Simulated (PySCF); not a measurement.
Orbital gap (eV) of eight silicon and germanium compounds: PBE beside M06-2X, computed with PySCF for isolated molecules in the bases named; differences from unrounded values. The eight are the first of their class met in an unordered collection, after screening for sound electronic states; none was chosen by its value. Each molecule has one DFT geometry for both levels.

| molecule | basis | M06-2X | PBE | difference |
|---|---|---|---|---|
| C₂H₁₀O₂Si₂, SMILES C[C@H]([SiH2]O)O[SiH3] | def2-TZVP | 9.68 | 5.34 | -4.33 |
| C2H8FNSi, SMILES C[C@@H](N)[SiH2]F | def2-TZVP | 9.47 | 4.97 | -4.49 |
| C3H6FNSi, SMILES NC(F)=C=C[SiH3] | def2-TZVP | 7.49 | 3.26 | -4.23 |
| C3H7NSi2, SMILES [SiH3]C1=C[SiH2]N=C1 | def2-TZVP | 7.44 | 2.87 | -4.57 |
| C2H9FOSi2, SMILES C(O[SiH2]F)[SiH2]C | def2-TZVP | 10.78 | 6.50 | -4.28 |
| CH₇FOSi₂, SMILES C[Si@@H](F)O[SiH3] | def2-TZVP | 10.88 | 6.49 | -4.39 |
| H6O3Si2, SMILES O[Si](O)(O)[SiH3] | def2-TZVP | 10.03 | 5.96 | -4.07 |
| ClF₂HSeSi, SMILES F[Si](F)(Cl)[SeH] | def2-TZVP | 9.20 | 5.12 | -4.08 |

PBE lies below M06-2X in 8 and above it in 0 of the eight; the mean signed difference is -4.30 and the largest -4.57 eV.
